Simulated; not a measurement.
**Energy profile**

The step: C₂H₇N (CNC) + GeH₄ → C₂H₉GeN ([CH3][N]([CH3])[GeH3]) + H₂; bonds formed: Ge1–N7, H2–H6; bonds broken: Ge1–H2, H6–N7 (atoms numbered as in the saddle structure below).

```tsv
atom	x (Å)	y (Å)	z (Å)
Ge1	-0.1504	1.5048	-0.6982
H2	-1.4198	0.1533	-1.7196
H3	0.5123	1.7096	-2.0629
H4	-1.4344	2.2846	-0.4046
H5	0.8998	2.0169	0.3572
H6	-0.8848	-0.4619	-0.8795
N7	-0.1016	-0.3587	0.0045
C8	1.1650	-1.0411	-0.2035
C9	-0.6517	-0.5051	1.3421
H10	1.4102	-1.0201	-1.2681
H11	1.0904	-2.0845	0.1160
H12	1.9748	-0.5624	0.3554
H13	-1.6711	-0.1119	1.3530
H14	-0.0556	0.0373	2.0823
H15	-0.6829	-1.5609	1.6258
```

Electronic energies by CCSD(T) at an estimated basis limit (MP2 extrapolated from triple and quadruple zeta, plus CCSD(T) − MP2 in triple zeta), on PBE0-D4/def2-TZVP structures; C2H11GeN, closed shell; no counterpoise correction. Program: an electronic-structure code. Basis: def2-TZVPP and def2-QZVPP. Cores are frozen in the correlated methods. Filled d shells of the heavier atoms are correlated. The def2 sets are not built for correlating such inner shells, so the correlated values are less sure here. Extrapolation: Hartree–Fock as exp(−7.88 √X), correlation as X^−2.97.

(1) Give the profile in eV, counted from the separated reactants. (An estimate is asked for; the value comes from the calculation.)

T1 diagnostic: at most 0.012.

Answers

(1) Computed:
| point | eV |
| --- | --- |
| separated: GeH4 (Ge1, H2, H3, H4, H5; singlet) + C2H7N (linked as [CH3][NH][CH3]; H6, N7, C8, C9, H10, H11, H12, H13, H14, H15; singlet) | 0.000 |
| start structure | -0.153 |
| saddle | 1.986 |
| end structure | 0.148 |
| separated: C2H9GeN (linked as [CH3][N]([CH3])[GeH3]; Ge1, H3, H4, H5, N7, C8, C9, H10, H11, H12, H13, H14, H15; singlet) + H2 (H2, H6; singlet) | 0.203 |

For scale, one of the runs: CCSD(T)/def2-TZVPP, 295 basis functions, launched by `dft run in.yaml --threads 8 --pin off --events-out ev --progress --plain --max-ram 19148MiB`. The run took 4.5 min on 8 CPU threads of an Arm Neoverse V2 (shared host), with 9.6 GiB of host memory at its peak.
